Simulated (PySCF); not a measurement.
Predicted microwave data (PBE0/pcSseg-1 in PySCF (dipole) on a GFN2-xTB geometry, gas phase) for one isomer of C5H13PSi2:

```
Rotational constants : A = 1430, B = 647.8, C = 483.3 MHz
Dipole components    : |μa| = 1.68 D, |μb| = 0.97 D, |μc| = 0.67 D
Inertial defect      : -87.99 u·Å²
κ                    : -0.65
```

Question: Which structure is it? (One computed conformer of each.)
A. `[CH3:1][CH2:2][C:3]#[C:4][SiH2:5][PH:6][SiH2:7][CH3:8]` with C4–Si5–P6–Si7 75°, Si5–P6–Si7–C8 -79°
B. `[CH3:1][C:2]#[C:3][Si@H:4]([PH2:5])[SiH:6]([CH3:7])[CH3:8]` with C3–Si4–P5–H 40° and -52°, C3–Si4–Si6–C7 -59°

Answer: A. It is CCC#C[SiH2]P[SiH2]C, an asymmetric top, point group C1. The candidates at the same level (rigid rotor, commonest isotopes):

| SMILES | A (MHz) | B (MHz) | C (MHz) | μa (D) | μb (D) | μc (D) | Δ (u·Å²) | point group | rotor |
| --- | --- | --- | --- | --- | --- | --- | --- | --- | --- |
| CCC#C[SiH2]P[SiH2]C | 1430 | 647.8 | 483.3 | 1.68 | 0.97 | 0.67 | -87.99 | C1 | asymmetric top |
| CC#C[Si@H](P)[SiH](C)C | 1011 | 782.0 | 534.9 | 1.30 | 2.23 | 0.97 | -201.18 | C1 | asymmetric top |

`CC#C[Si@H](P)[SiH](C)C` has A 29 % too low. No structure here is proved a minimum.

Of two timed runs behind this (PBE0/pcSseg-1 NMR shielding; inputs of 21 atoms), the shorter took 79 s of wall time and the longer 90 s, on one thread of Arm Neoverse N1. The hosts were shared with other jobs.
